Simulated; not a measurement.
Og, configuration [Rn] 5f14 6d10 7s2 7p6 (a chosen configuration; the ground configuration is not known).

All-electron calculation, non-relativistic Kohn-Sham, exchange-only LDA, spin-polarised, spherical densities, point nucleus; relativity is left out, which matters for an element this heavy. Program: a radial shooting solver on a logarithmic mesh with Libxc functionals.

Energy parts (eV):
| part | energy |
|---|---|
| total | -1259982.57 |
| kinetic | 1259982.57 |
| electron-nucleus | -2982031.98 |
| Hartree | 479068.14 |
| exchange | -17001.30 |

Orbitals (lengths in bohr, moments of r in powers of bohr; <r^-3> diverges for s and p1/2; r(max) is where P^2 peaks):
orbital  occ.  eigenvalue (eV)       <r^4>  <r^-3>    r(max)
1s          2        -168358.0   1.202e-07       -  0.008505
2s          2        -30741.56  0.00001809       -   0.04572
2p          6        -29984.68  0.00001106   61090   0.03527
3s          2        -8453.559   0.0005395       -    0.1218
3p          6        -8061.517   0.0004567   14560    0.1135
3d         10        -7325.907   0.0002774    2718   0.08756
4s          2        -2477.815    0.008790       -    0.2575
4p          6        -2281.347    0.008606    4219    0.2527
4d         10        -1910.568    0.007949   746.1    0.2385
4f         14        -1386.357    0.006097   216.0    0.1938
5s          2        -655.8319      0.1164       -    0.4973
5p          6        -567.1126      0.1278    1248    0.5029
5d         10        -404.1949      0.1573   201.6    0.5137
5f         14        -190.5297      0.2487   47.44    0.5317
6s          2        -130.9953       1.827       -    0.9666
6p          6         -98.3655       2.379   290.6     1.012
6d         10         -43.9210       4.898   36.55     1.137
7s          2         -13.8699       57.94       -     2.099
7p          6          -6.3192       132.2   34.98     2.396

The highest occupied level is 7p at -6.319 eV. Virial ratio -V/T = 2.00000. The electron density at the nucleus is 1.194e+06 e/bohr^3. Summed over all electrons, <r^2> = 109.1 bohr^2, which gives a Langevin (diamagnetic) susceptibility term of -86.4 x 10^-6 cm^3/mol. The density falls to 0.001 e/bohr^3 at r = 4.95 bohr.

Timing: the run behind this took 0.51 s of wall time on one thread (processor not recorded).
